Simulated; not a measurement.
Reactions of FH$_{2}$ISn (`[F][SnH2][I]`).

Program: an electronic-structure code. Geometries: PBE0-D4/def2-TZVP. ΔE: electronic, gas phase. CCSD(T)/CBS adds triple-zeta CCSD(T) − MP2 to the extrapolated MP2 energy (def2 sets, frozen cores). This one scheme is used for every species, atoms too. Functionals use def2-TZVPP. Open shells (•) are unrestricted, without spin–orbit coupling. Spin–orbit coupling would lower the free atoms: a little for F; strongly for I, Sn. Elements past krypton have def2 core potentials. Bonds to As, I, Sn are less sure, by a few kJ/mol each and by 10 to 20 or more in all where they break to atoms, as the def2 sets lack core-valence functions. Scalar relativity is left out up to krypton. Each species was taken in one conformer, which may not be the lowest.

```
                                                  reaction  CCSD(T)/CBS(def2) (kcal/mol)
                        `[F][SnH2][I]` → I• + `[F][SnH2]`•                          77.2
        `[F][SnH2][I]` + `N=C=O` → `O=C=[N][SnH2][F]` + HI                             ?
              `[F][SnH2][I]` + HCl → `[Cl][SnH2][I]` + H–F                             ?
                     `[F][SnH2][I]` → F• + 2 H• + I• + Sn•                         300.5
`[F][SnH2][I]` + `OC(F)(F)F` → `[F][SnH2][O]C(F)(F)F` + HI                          17.4
                `[F][SnH2][I]` + HI → `[I][SnH2][I]` + H–F                         -15.8
               `[F][SnH2][I]` + H₂O → `[OH][SnH2][F]` + HI                             ?
        `[F][SnH2][I]` + `[AsH3]` → `[F][SnH2][AsH2]` + HI                          13.2
              `[F][SnH2][I]` + NH₃ → `[NH2][SnH2][F]` + HI                          25.9
               `[F][SnH2][I]` + H₂S → `[F][SnH2][SH]` + HI                          12.0
```

Task: Fill in the missing values. (Best estimate.)

Result: Computed: `[F][SnH2][I]` + `N=C=O` → `O=C=[N][SnH2][F]` + HI: +15.2 kcal/mol; `[F][SnH2][I]` + HCl → `[Cl][SnH2][I]` + H–F: -9.3 kcal/mol; `[F][SnH2][I]` + H₂O → `[OH][SnH2][F]` + HI: +21.5 kcal/mol.

Largest T1 diagnostic: 0.018, for `N=C=O`.

Wall-clock times of runs on species here (2 to 9 atoms): PBE0-D4/def2-TZVPP single point (19 runs), 0.15 to 6.5 s each on 2 to 4 threads; CCSD(T)/def2-TZVPP single point (19 runs), 0.25 s to 2.4 min each on 2 to 4 threads, plus one NVIDIA H100 GPU for 4 of the runs; PBE0-D4/def2-TZVP relaxation (19 runs), 0.6 s to 2.4 min each on 2 to 4 threads, plus one NVIDIA H100 GPU for one of the runs; PBE0-D4/def2-TZVP vibrational analysis (17 runs), 0.8 s to 2.9 min each on 2 to 4 threads. They ran on various AMD EPYC, Arm Neoverse and Intel Xeon processors (where recorded). Some hosts and some GPUs were shared with other jobs. The program was a development build.
